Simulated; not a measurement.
Calculation: frozen-core CCSD(T)/cc-pVTZ // ωB97X-D3(BJ)/def2-TZVP. The geometry is that of the parent before the electron was removed.

Input:
```yaml
crystal:
  periodic: [false, false, false]
  atoms:
    - { symbol: F, position_ang: [-0.142881, 1.97402, -1.301508] }
    - { symbol: Si, position_ang: [-0.288219, 0.739272, -0.279814] }
    - { symbol: Si, position_ang: [-2.13281, -0.277747, 0.013405] }
    - { symbol: Si, position_ang: [1.726774, -0.269543, 0.22826] }
    - { symbol: H, position_ang: [-3.463681, 0.278509, -0.301566] }
    - { symbol: H, position_ang: [-2.103976, -1.295453, 1.08385] }
    - { symbol: H, position_ang: [2.418554, -0.741031, -0.995041] }
    - { symbol: H, position_ang: [1.38307, -1.417889, 1.1005] }
    - { symbol: H, position_ang: [2.613987, 0.669984, 0.955096] }
basis:
  gaussian: { orbitals: cc-pVTZ }
correlation:
  method: ccsd_t
total_charge: 1
magnetization:
  spin_polarized: true
  initial_magnetization: 1
```

Output:

```
WARN dft: RAYON_NUM_THREADS=2 ignored (pool sized by the plan → 2); use --threads N
Functional definition: HF
1179 factors; integrals over basis functions are off by at most 9.0e-4 eV
mean field evaluation 1: about -26361.7334 eV, gradient 3.4e1 eV
mean field evaluation 2: about -26361.7486 eV, gradient 3.4e1 eV
mean field evaluation 4: about -26366.6476 eV, gradient 2.7e0 eV
mean field evaluation 8: about -26366.7599 eV, gradient 1.5e-1 eV
mean field evaluation 16: about -26366.7253 eV, gradient 6.9e-1 eV
mean field evaluation 32: about -26363.5567 eV, gradient 6.7e-2 eV
mean field evaluation 64: about -26365.0460 eV, gradient 5.8e0 eV
mean field evaluation 96: about -26363.5309 eV, gradient 1.5e-1 eV
mean field -26366.76069351 eV, -968.9605834541 hartree, gradient 4.5e-6 eV, S^2 0.765121; 1 other end points of the search recorded, 0 dependent functions left out
determinant -26366.76069351 eV, -968.9605834541 hartree, with singles and doubles -26383.89274606 eV, -969.5901747730 hartree
determinant -26363.55684860 eV, -968.8428443255 hartree, with singles and doubles -26381.23825353 eV, -969.4926239717 hartree
16 core orbitals not correlated
reference -26366.76069351 eV, -968.9605834541 hartree; 12, 11 occupied and 174, 175 virtual orbitals, 1179 factors
second order -15.48034606 eV of doubles, -0.00000000 eV of singles
cycle   1  -16.89785707 eV  change    -1.5e0 eV  update   2.9e-2
cycle   2  -16.92899738 eV  change   -3.1e-2 eV  update   6.8e-3
cycle   3  -16.93023608 eV  change   -1.2e-3 eV  update   3.0e-3
cycle   4  -16.93233844 eV  change   -2.1e-3 eV  update   1.2e-3
cycle   5  -16.93281168 eV  change   -4.7e-4 eV  update   5.5e-4
cycle   6  -16.93306339 eV  change   -2.5e-4 eV  update   2.4e-4
cycle   7  -16.93314879 eV  change   -8.5e-5 eV  update   1.2e-4
cycle   8  -16.93317229 eV  change   -2.3e-5 eV  update   5.9e-5
cycle   9  -16.93315114 eV  change    2.1e-5 eV  update   3.0e-5
cycle  10  -16.93313124 eV  change    2.0e-5 eV  update   1.6e-5
perturbative correction -0.58746567 eV, -0.0215889652 hartree
Total energy: -26384.28129041 eV, -969.6044535145 hartree
```

Cost: roughly 14 core-minutes.
